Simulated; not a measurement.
At LXXXI, 5 electrons, occupied as [He] 2s2 2p1.

All-electron calculation, scalar-relativistic Kohn-Sham, PBE, spin-polarised, spherical densities, finite nucleus; open shells are filled with parallel spins first (spin-orbit coupling, left out, can overturn this in heavy ions); Fermi nuclear charge, rms radius 5.5391 fm. Program: a radial shooting solver on a logarithmic mesh with Libxc functionals.

Energy parts (Ry):
part                       energy
total                 -21794.2232
kinetic                27039.9611
electron-nucleus      -49284.2665
Hartree                  640.2765
exchange-correlation    -190.1942

Orbitals (lengths in bohr, moments of r in powers of bohr; <r^-3> diverges for s and p1/2; r(90%) holds 90 % of the orbital's charge):
1s up: occ. 1; eigenvalue (Ry) -7796.864; r(90%) 0.0280; <r^2> 0.0003231
1s down: occ. 1; eigenvalue (Ry) -7795.034; r(90%) 0.0280; <r^2> 0.0003230
2s up: occ. 1; eigenvalue (Ry) -1932.273; r(90%) 0.0963; <r^2> 0.004572
2s down: occ. 1; eigenvalue (Ry) -1928.707; r(90%) 0.0964; <r^2> 0.004579
2p up: occ. 1; eigenvalue (Ry) -1753.324; r(90%) 0.0912; <r^2> 0.003841; <r^-3> 37540
2p down: occ. 0; eigenvalue (Ry) -1749.337; r(90%) 0.0913; <r^2> 0.003849; <r^-3> 37500

The highest occupied level is 2p up at -23855 eV. Summed over all electrons, <r^2> = 0.01364 bohr^2, which gives a Langevin (diamagnetic) susceptibility term of -0.0108 x 10^-6 cm^3/mol. Spin moment in Bohr magnetons: 1. The electron density at the nucleus is 3.713e+06 e/bohr^3 (large components only). The spin density at the nucleus is -208.2 e/bohr^3 (1s -699.4, 2s 491.2). The density falls to 0.001 e/bohr^3 at r = 0.25 bohr.

Run time: the calculation behind this took 0.1 s of wall time on one thread (processor not recorded).
